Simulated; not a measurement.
Computed with an electronic-structure code on PBE0-D4/def2-TZVP structures; ΔE is electronic, products minus reactants. CCSD(T)/CBS is the MP2 limit (def2-TZVPP, def2-QZVPP) plus CCSD(T) − MP2 in def2-TZVPP, frozen cores. This one scheme is used for every species. Functionals use def2-TZVPP. HSE06 is defined as in plane-wave codes. For Se outer-core shells are correlated without core-valence functions, which leaves a few kJ/mol of doubt a bond. Scalar relativity is left out up to krypton. One conformer a species, not always the lowest.

Reaction (cleavage of the B–Si bond): `FB(F)[Si](Cl)(Cl)Cl` + `C[SeH]` → `C[Se]B(F)F` + `Cl[SiH](Cl)Cl`

```csv
level,ΔE (kJ/mol),difference from CCSD(T)/CBS
PBE-D4,-76.0,9.9
revPBE-D4,-74.4,11.5
HSE06-D4,-79.8,6.1
CAM-B3LYP-D4,-79.5,6.4
ωB97M-V,-83.6,2.3
r2SCAN,-86.5,-0.6
PBE0,-81.8,4.1
CAM-B3LYP,-81.9,4.0
RPA@PBE/def2-TZVPP,-81.6,4.3
HF/def2-SVP,-88.9,-3.0
MP2/def2-SVP,-92.0,-6.1
CCSD(T)/def2-SVP,-84.9,1.0
MP2/def2-TZVPP,-91.7,-5.8
CCSD/def2-TZVPP,-84.3,1.6
HF/CBS(def2),-86.2,-0.3
CCSD/CBS(def2),-85.9,0.0
CCSD(T)/CBS,-85.9,0
```

Largest T1 diagnostic among the species: 0.012.

The D4 term adds +3.2 kJ/mol with B3LYP and +2.1 kJ/mol with PBE0; it sums over pairs of atoms, weighted by their polarisabilities, and B3LYP, whose exchange is more repulsive, gets the larger term. From BLYP to BHLYP (50 % exact exchange), in def2-TZVPP and without D4, ΔE moves by −7.1 kJ/mol.

B3LYP here is the variant with VWN-RPA as its local correlation; programs differ in this.

CCSD(T)/CBS has its own doubt, a few kJ/mol and more with outer-core shells, so smaller differences from it don't rank the levels.

Wall times of runs on species here (5 to 8 atoms): revPBE-D4/def2-TZVPP single point (4 runs), 0.9 to 4 s each on 2 to 4 threads; B3LYP-D4/def2-TZVPP single point (4 runs), 2 to 12 s each on 2 to 4 threads; HSE06-D4/def2-TZVPP single point, 9 s on 4 threads; PBE0-D4/def2-TZVP vibrational analysis (4 runs), 30 s to 4.8 min each on 2 to 4 threads. They ran on Arm Neoverse V1 or Arm Neoverse V2 (where recorded). Some hosts were shared with other jobs. The program was a development build.
